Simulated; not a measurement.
The numbers below are computed, except where a source is named.
The nuclear charge of the radium ion Ra2+ is varied continuously with 86 electrons held in [Rn]. Code: a radial shooting solver on a logarithmic mesh with Libxc functionals. Model: scalar-relativistic Kohn-Sham, PBE, spin-polarised, spherical densities, finite nucleus; Fermi nuclear charge, rms radius 5.7211 fm. By the Hellmann-Feynman theorem dE/dZ = E(electron-nucleus)/Z, the electronic potential at the nucleus (averaged over a nucleus of fixed radius). The scalar-relativistic energy here is not variational (the density holds large components alone), so the two differ by a part that grows with Z.

| Z | E (hartree) | E(electron-nucleus)/Z (hartree) | HOMO | e(HOMO) (eV) | <r> HOMO (bohr) |
|---|---|---|---|---|---|
| 87 | -24248.1813 | -699.656 | 6p | -17.418 | 2.236 |
| 87.5 | -24603.6050 | -706.150 | 6p | -22.863 | 2.142 |
| 88 | -24962.3763 | -712.676 | 6p | -28.664 | 2.060 |
| 88.5 | -25324.5130 | -719.234 | 6p | -34.797 | 1.987 |
| 89 | -25690.0338 | -725.826 | 6p | -41.248 | 1.922 |

The central difference of E at Z = 88 is -720.908 hartree, to compare with the third column; the second derivative is -13.5 hartree.

Run times: 5 timed runs behind this took 0.3 to 0.35 s of wall time each (median 0.33 s), on one thread (processor not recorded).
